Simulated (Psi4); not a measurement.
C5H4N, charge +1, singlet, geometry from GFN2-xTB of the parent state (a state made from the parent by changing its charge); Psi4 with CAM-B3LYP/STO-3G.

The Psi4 input:
```
memory 2 GB

molecule mol {
1 1
C     0.632091   -1.220249    0.002131
N    -0.646292   -1.234425   -0.054159
C    -1.342506   -0.105418   -0.061010
C    -0.676995    1.107414   -0.006461
C     0.711769    1.113469    0.054494
C     1.414913   -0.085478    0.060184
H    -2.419885   -0.183376   -0.109832
H    -1.232820    2.032636   -0.011430
H     1.249809    2.050817    0.097691
H     2.491306   -0.117527    0.106659
}

set {
  basis sto-3g
  reference rks
}

energy('cam-b3lyp')
print_variables()
```

Task: Predict the main parts of the log of this Psi4 run.

Result: 
```
   => Loading Basis Set <=

    Name: STO-3G
    Role: ORBITAL
    Keyword: BASIS

         ---------------------------------------------------------
                                   SCF
               by Justin Turney, Rob Parrish, Andy Simmonett
                          and Daniel G. A. Smith
                              RKS Reference
         ---------------------------------------------------------

  ==> Geometry <==

    Molecular point group: c1
    Full point group: C1

    Geometry (in Angstrom), charge = 1, multiplicity = 1:

       Center              X                  Y                   Z               Mass
    ------------   -----------------  -----------------  -----------------  -----------------
         C            0.633240607392    -1.172106881940     0.003189486336    12.000000000000
         N           -0.645142392608    -1.186282881940    -0.053100513664    14.003074004430
         C           -1.341356392608    -0.057275881940    -0.059951513664    12.000000000000
         C           -0.675845392608     1.155556118060    -0.005402513664    12.000000000000
         C            0.712918607392     1.161611118060     0.055552486336    12.000000000000
         C            1.416062607392    -0.037335881940     0.061242486336    12.000000000000
         H           -2.418735392608    -0.135233881940    -0.108773513664     1.007825032230
         H           -1.231670392608     2.080778118060    -0.010371513664     1.007825032230
         H            1.250958607392     2.098959118060     0.098749486336     1.007825032230
         H            2.492455607392    -0.069384881940     0.107717486336     1.007825032230

  Running in c1 symmetry.

  Rotational constants: A =      0.22149  B =      0.19946  C =      0.10495 [cm^-1]
  Rotational constants: A =   6640.16221  B =   5979.60199  C =   3146.29707 [MHz]
  Nuclear repulsion =  198.892402420918842

  Charge       = 1
  Multiplicity = 1
  Electrons    = 40
  Nalpha       = 20
  Nbeta        = 20

  ==> Algorithm <==

  SCF Algorithm Type is DF.
  DIIS enabled.
  MOM disabled.
  Fractional occupation disabled.
  Guess Type is SAD.
  Energy threshold   = 1.00e-06
  Density threshold  = 1.00e-06
  Integral threshold = 1.00e-12

  ==> Primary Basis <==

  Basis Set: STO-3G
    Blend: STO-3G
    Number of shells: 22
    Number of basis functions: 34
    Number of Cartesian functions: 34
    Spherical Harmonics?: true
    Max angular momentum: 1

  ==> DFT Potential <==

   => LibXC <=

    Version 7.1.2
    S. Lehtola, C. Steigemann, M. J. T. Oliveira, and M. A. L. Marques,  SoftwareX 7, 1–5 (2018) (10.1016/j.softx.2017.11.002)

   => Composite Functional: CAM-B3LYP <=

    CAM-B3LYP Hyb-GGA Exchange-Correlation Functional

    T. Yanai, D. P. Tew, and N. C. Handy,  Chem. Phys. Lett. 393, 51 (2004) (10.1016/j.cplett.2004.06.011)

    Deriv               =              1
    GGA                 =           TRUE
    Meta                =          FALSE

    Exchange Hybrid     =           TRUE
    MP2 Hybrid          =          FALSE

   => Exchange Functionals <=

    0.3500         Becke 88 [omega = 0.3300]
    0.4600   Short-range recipe for B88 functional - erf [omega = 0.3300]

   => Exact (HF) Exchange <=

    0.4600            HF,LR [omega = 0.3300]
    0.1900               HF

   => Correlation Functionals <=

    0.1900   Vosko, Wilk & Nusair (VWN5)
    0.8100   Lee, Yang & Parr

   => LibXC Density Thresholds  <==

    XC_HYB_GGA_XC_CAM_B3LYP:  1.00E-14

   => Molecular Quadrature <=

    Radial Scheme          =       TREUTLER
    Pruning Scheme         =           NONE
    Nuclear Scheme         =       TREUTLER

    Blocking Scheme        =         OCTREE
    BS radius alpha        =              1
    Pruning alpha          =              1
    Radial Points          =             75
    Spherical Points       =            302
    Total Points           =         209693
    Total Blocks           =           1614
    Max Points             =            256
    Max Functions          =             34
    Weights Tolerance      =       1.00E-15

   => Loading Basis Set <=

    Name: (STO-3G AUX)
    Role: JKFIT
    Keyword: DF_BASIS_SCF

  ==> Integral Setup <==

  SCF_SUBTYPE=INCORE selected. In-core MEM_DF algorithm will be used.
  Using in-core AOs.

  ==> MemDFJK: Density-Fitted J/K Matrices <==

    J tasked:                   Yes
    K tasked:                   Yes
    wK tasked:                  Yes
    Omega:                3.300E-01
    Algorithm:                 Core
    Schwarz Cutoff:           1E-12
    Mask sparsity (%):       1.5571
    Fitting Condition:        1E-10

   => Auxiliary Basis Set <=

  Basis Set: (STO-3G AUX)
    Blend: DEF2-UNIVERSAL-JKFIT
    Number of shells: 174
    Number of basis functions: 524
    Number of Cartesian functions: 618
    Spherical Harmonics?: true
    Max angular momentum: 4

  Minimum eigenvalue in the overlap matrix is 1.7017339553E-01.
  Reciprocal condition number of the overlap matrix is 6.7042164946E-02.
    Using symmetric orthogonalization.

  ==> Pre-Iterations <==

  SCF Guess: Superposition of Atomic Densities via on-the-fly atomic UHF (no occupation information).

   -------------------------
    Irrep   Nso     Nmo
   -------------------------
     A         34      34
   -------------------------
    Total      34      34
   -------------------------

  ==> Iterations <==

                           Total Energy        Delta E     RMS |[F,P]|

   @DF-RKS iter SAD:  -241.67594890378962   -2.41676e+02   0.00000e+00
   @DF-RKS iter   1:  -244.00655849791605   -2.33061e+00   9.43319e-03 DIIS/ADIIS
   @DF-RKS iter   2:  -243.91734129049811    8.92172e-02   1.62170e-02 DIIS/ADIIS
   @DF-RKS iter   3:  -244.08122671024509   -1.63885e-01   2.42354e-03 DIIS/ADIIS
   @DF-RKS iter   4:  -244.08494595492141   -3.71924e-03   1.11676e-03 DIIS/ADIIS
   @DF-RKS iter   5:  -244.08586882845211   -9.22874e-04   1.91576e-04 DIIS/ADIIS
   @DF-RKS iter   6:  -244.08589829534833   -2.94669e-05   6.21247e-05 DIIS
   @DF-RKS iter   7:  -244.08590150450036   -3.20915e-06   1.87851e-05 DIIS
   @DF-RKS iter   8:  -244.08590203660441   -5.32104e-07   3.82737e-06 DIIS
   @DF-RKS iter   9:  -244.08590205829168   -2.16873e-08   1.98487e-06 DIIS
   @DF-RKS iter  10:  -244.08590206363064   -5.33896e-09   4.62764e-07 DIIS
  Energy and wave function converged.

  ==> Post-Iterations <==

   Electrons on quadrature grid:
      Ntotal   =   40.0000357133 ; deviation = 3.571e-05

    Orbital Energies [Eh]
    ---------------------

    Doubly Occupied:

       1A    -14.616426     2A    -10.487521     3A    -10.433730
       4A    -10.406873     5A    -10.385418     6A    -10.370221
       7A     -1.321014     8A     -1.126179     9A     -1.087923
      10A     -0.952353    11A     -0.919869    12A     -0.819727
      13A     -0.785120    14A     -0.750321    15A     -0.727271
      16A     -0.690353    17A     -0.681167    18A     -0.594681
      19A     -0.571886    20A     -0.548216

    Virtual:

      21A     -0.305905    22A     -0.165439    23A     -0.146767
      24A      0.033325    25A      0.183372    26A      0.212131
      27A      0.241516    28A      0.262982    29A      0.308460
      30A      0.353659    31A      0.384926    32A      0.407958
      33A      0.550683    34A      0.573720

    Final Occupation by Irrep:
              A
    DOCC [    20 ]
    NA   [    20 ]
    NB   [    20 ]

  @DF-RKS Final Energy:  -244.08590206363064

   => Energetics <=

    Nuclear Repulsion Energy =            198.8924024209188417
    One-Electron Energy =                -712.1467394259914272
    Two-Electron Energy =                 294.4595556440403357
    DFT Exchange-Correlation Energy =     -25.2911207025983806
    Empirical Dispersion Energy =           0.0000000000000000
    VV10 Nonlocal Energy =                  0.0000000000000000
    Total Energy =                       -244.0859020636306127

Computation Completed

Properties will be evaluated at   0.000000,   0.000000,   0.000000 [a0]

Properties computed using the SCF density matrix

 Multipole Moments:

 ------------------------------------------------------------------------------------
     Multipole            Electronic (a.u.)      Nuclear  (a.u.)        Total (a.u.)
 ------------------------------------------------------------------------------------

 L = 1.  Multiply by 2.5417464519 to convert [e a0] to [Debye]
 Dipole X            :          0.1891600            0.0890664            0.2782264
 Dipole Y            :         -3.5084476            3.7299978            0.2215503
 Dipole Z            :         -0.0651897            0.0820159            0.0168262
 Magnitude           :                                                    0.3560584

 ------------------------------------------------------------------------------------

  Variable Map:
  ----------------------------------------------------------------------------
  "CURRENT ENERGY"              =>    -244.085902063631
  "CURRENT REFERENCE ENERGY"    =>    -244.085902063631
  "DD SOLVATION ENERGY"         =>       0.000000000000
  "DFT FUNCTIONAL TOTAL ENERGY" =>    -244.085902063631
  "DFT TOTAL ENERGY"            =>    -244.085902063631
  "DFT VV10 ENERGY"             =>       0.000000000000
  "DFT XC ENERGY"               =>     -25.291120702598
  "GRID ELECTRONS ALPHA"        =>      20.000017856674
  "GRID ELECTRONS BETA"         =>      20.000017856674
  "GRID ELECTRONS TOTAL"        =>      40.000035713349
  "NUCLEAR REPULSION ENERGY"    =>     198.892402420919
  "ONE-ELECTRON ENERGY"         =>    -712.146739425991
  "PCM POLARIZATION ENERGY"     =>       0.000000000000
  "PE ENERGY"                   =>       0.000000000000
  "SCF ITERATION ENERGY"        =>    -244.085902063631
  "SCF ITERATIONS"              =>      10.000000000000
  "SCF TOTAL ENERGY"            =>    -244.085902063631
  "TWO-ELECTRON ENERGY"         =>     294.459555644040
  "XC GRID RADIAL POINTS"       =>      75.000000000000
  "XC GRID SPHERICAL POINTS"    =>     302.000000000000
  "XC GRID TOTAL POINTS"        =>  209693.000000000000

  Array Variable Map:
  ----------------------------------------------------------------------------
  "CURRENT DIPOLE"              =>       0.278226411741 ... 0.016826198439 1 by 3
  "SCF DIPOLE"                  =>       0.278226411741 ... 0.016826198439 1 by 3
  "SCF TOTAL ENERGIES"          =>    -241.675948903790 ... -244.085902063631 1 by 11
```
